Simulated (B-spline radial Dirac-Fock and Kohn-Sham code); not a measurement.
**Cross section and asymmetry of the 5p3/2 subshell of Bk⁴⁺**

System: berkelium as Bk⁴⁺ in the configuration 1s2 2s2 2p6 3s2 3p6 3d10 4s2 4p6 4d10 4f14 5s2 5p6 5d10 5f7 6s2 6p6. The computed 5p3/2 threshold is 304.3 eV; without correlation, outer thresholds are uncertain by 1 to 2 eV. With an open shell the threshold is an average over the terms of the final ion.

These are calculated numbers from an atomic code on a B-spline grid; the model is a relativistic central-field model (Hartree-Slater potential of the initial state, Latter tail, multipole expansion of the photon field, Dirac-Fock thresholds). Interchannel coupling and autoionising resonances are not included, so magnitudes near threshold are approximate.

Task: How do σ and β run from threshold to 400 eV kinetic energy?

Result: The cross section shows no minimum in this range. It is largest at the lowest energy, 0.275 Mb. β ranges from -0.74 (at 17.5 eV) to 0.44.

| kinetic energy (eV) | σ (Mb) | β |
| --- | --- | --- |
| 1.5 | 0.275 | -0.72 |
| 1.9 | 0.274 | -0.72 |
| 2.3 | 0.273 | -0.72 |
| 2.9 | 0.273 | -0.73 |
| 3.7 | 0.272 | -0.73 |
| 4.6 | 0.270 | -0.73 |
| 5.7 | 0.269 | -0.73 |
| 7.2 | 0.267 | -0.73 |
| 9.0 | 0.265 | -0.73 |
| 11.2 | 0.262 | -0.73 |
| 14.0 | 0.258 | -0.74 |
| 17.5 | 0.252 | -0.74 |
| 21.9 | 0.247 | -0.72 |
| 27.4 | 0.242 | -0.71 |
| 34.2 | 0.235 | -0.70 |
| 42.8 | 0.228 | -0.67 |
| 53.5 | 0.220 | -0.64 |
| 66.9 | 0.211 | -0.59 |
| 83.7 | 0.200 | -0.52 |
| 104.7 | 0.189 | -0.43 |
| 130.9 | 0.176 | -0.32 |
| 163.6 | 0.163 | -0.19 |
| 204.6 | 0.148 | -0.05 |
| 255.8 | 0.133 | 0.11 |
| 319.9 | 0.118 | 0.28 |
| 400.0 | 0.102 | 0.44 |
